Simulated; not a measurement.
## Ligand exchange: BH2F + Si(CH3)3(NH2) → BH2(NH2) + Si(CH3)3F

Species: BH2F `BF`, singlet; Si(CH3)3(NH2), singlet; BH2(NH2), singlet; Si(CH3)3F (trimethylsilyl fluoride), singlet. The partners trade F for NH2: B–F and Si–NH2 bonds give way to B–NH2 and Si–F.

Shapes, held fixed at every level: PBE0-D4/def2-TZVP. Flexible molecules stand in one conformer, not always the lowest. Programs: an electronic-structure code. The zero-point and thermal change to 298 K, harmonic and unscaled (PBE0-D4/def2-TZVP), is +4.6 kJ/mol.

Task: Estimate ΔH(298 K) of this reaction.

Result: The highest level, CCSD(T)/CBS estimate, gives ΔH(298 K) = -97.8 kJ/mol; the levels span -108.6 to -92.8. The column of differences is taken from that level and isn't an error. No measured value is set beside it here. The CBS estimate extrapolates MP2 from def2-TZVPP and def2-QZVPP and adds CCSD(T) − MP2 in the triple-zeta set, cores frozen. Core time is wall time times threads, on shared x86 and Arm servers, and rough.

```json
{"level": "HF/def2-SVP", "kind": "Hartree–Fock", "ΔH(298 K) (kJ/mol)": "-92.8", "less CCSD(T)/CBS estimate": "+5.0", "core time (sum over the molecules)": "–"}
{"level": "SPW92/def2-TZVPP", "kind": "LDA", "ΔH(298 K) (kJ/mol)": "-108.6", "less CCSD(T)/CBS estimate": "-10.8", "core time (sum over the molecules)": "15 s"}
{"level": "r2SCAN-D4/def2-TZVPP", "kind": "meta-GGA", "ΔH(298 K) (kJ/mol)": "-103.3", "less CCSD(T)/CBS estimate": "-5.5", "core time (sum over the molecules)": "48 s"}
{"level": "BHLYP-D4/def2-TZVPP", "kind": "global hybrid", "ΔH(298 K) (kJ/mol)": "-99.0", "less CCSD(T)/CBS estimate": "-1.2", "core time (sum over the molecules)": "34 s"}
{"level": "MP2/def2-TZVPP", "kind": "perturbation theory", "ΔH(298 K) (kJ/mol)": "-95.2", "less CCSD(T)/CBS estimate": "+2.6", "core time (sum over the molecules)": "–"}
{"level": "CCSD(T)/def2-SVP", "kind": "coupled cluster or CI", "ΔH(298 K) (kJ/mol)": "-95.7", "less CCSD(T)/CBS estimate": "+2.1", "core time (sum over the molecules)": "75 s"}
{"level": "CCSD(T)/CBS estimate", "kind": "coupled cluster or CI", "ΔH(298 K) (kJ/mol)": "-97.8", "less CCSD(T)/CBS estimate": "0.0", "core time (sum over the molecules)": "51 min"}
```

Run times: 24 of the runs behind this (inputs of 4 to 16 atoms) took 0.2 s to 4.2 min of wall time each (median 2.1 s), on 2 to 8 threads of AMD EPYC 7B13 or Arm Neoverse V2 (where recorded). Of these: BHLYP-D4/def2-TZVPP single point (4 runs), 0.35 to 3.5 s each; r2SCAN-D4/def2-TZVPP single point (4 runs), 0.7 to 4.3 s each; CCSD(T)/def2-SVP single point (4 runs), 0.2 to 6.5 s each; PBE0-D4/def2-TZVP vibrational analysis (4 runs), 2.1 s to 3.1 min each; CCSD(T)/def2-TZVPP single point (4 runs), 0.8 s to 4.2 min each. This isn't a like-for-like benchmark. Some hosts were shared, and the program was a development build.
